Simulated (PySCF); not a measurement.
## From a computed spectrum to the compound

A species of 5 atoms with charge -1 has these harmonic modes (B3LYP, small Gaussian bases with core potentials, PySCF 2.14.0):

```csv
cm⁻¹,km/mol,symmetry
77,14.6,πu
77,14.6,πu
283,0.0,πg
283,0.0,πg
396,25.0,σu+
419,0.0,πu
419,0.0,πu
419,0.0,σg+
2254,50.1,σu+
2266,0.0,σg+
```

Task: Which species is it, and in which structure?

Result: [Au(CN)2]− (singlet):
```xyz
5

Au    0.0000    0.0000    0.0000
C     0.0000    0.0000    2.0197
N     0.0000    0.0000    3.1877
C     0.0000    0.0000   -2.0197
N     0.0000    0.0000   -3.1877
```
Ideal gas at 298.15 K and 1 bar: S = 311.7 J/(mol K), Cp = 84.0 J/(mol K), H − H(0 K) = 18.2 kJ/mol (rigid rotor, harmonic modes, spin degeneracy alone). 
 Other answers can fit too; this one was computed.

The PySCF run behind this (5 atoms in its input) took 30 s (wall time) on 2 threads of Intel Xeon Platinum 8375C (Ice Lake). The host was shared with other jobs.
